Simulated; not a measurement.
Values are calculated unless marked as measured or tabulated.
Lr83+, configuration [Ar] 3d2 (the NIST ground configuration).

Level of theory: non-relativistic Kohn-Sham, TPSS, spin-polarised, spherical densities, point nucleus; open shells are filled with parallel spins first (spin-orbit coupling, left out, can overturn this in heavy ions); meta-GGA in the generalised Kohn-Sham scheme; relativity is left out, which matters for an element this heavy (a radial shooting solver on a logarithmic mesh with Libxc functionals).

Energy parts (hartree):
| part | energy |
|---|---|
| total | -24994.6542 |
| kinetic | 24993.6278 |
| electron-nucleus | -52028.6490 |
| Hartree | 2287.6739 |
| exchange-correlation | -247.3068 |

Orbitals (lengths in bohr, moments of r in powers of bohr):
orbital	occ.	eigenvalue (hartree)	<1/r>
1s up	1	-4937.371	102.5
1s down	1	-4937.368	102.5
2s up	1	-1087.928	24.62
2s down	1	-1087.241	24.63
2p up	3	-1066.389	24.61
2p down	3	-1065.884	24.62
3s up	1	-444.3153	10.39
3s down	1	-443.7343	10.37
3p up	3	-435.3488	10.34
3p down	3	-434.6645	10.33
3d up	2	-420.9228	10.25
3d down	0	-419.9702	10.24

The highest occupied level is 3d up at -11453.9 eV. Virial ratio -V/T = 2.00004. The electron density at the nucleus is 7.891e+05 e/bohr^3. For comparison, the ionisation energy in NIST's Atomic Spectra Database is 11910 eV (theoretical). In exact Kohn-Sham theory the highest level is minus the ionisation energy, but local and semilocal functionals leave it too shallow, through self-interaction and a potential that decays too fast; potentials with the right tail come closer. The spin density at the nucleus is -11.61 e/bohr^3 (1s -1.13, 2s -44.73, 3s 34.25). Spin moment in Bohr magnetons: 2. The density falls to 0.001 e/bohr^3 at r = 0.44 bohr.

The run behind this took 0.09 s on one thread (processor not recorded).
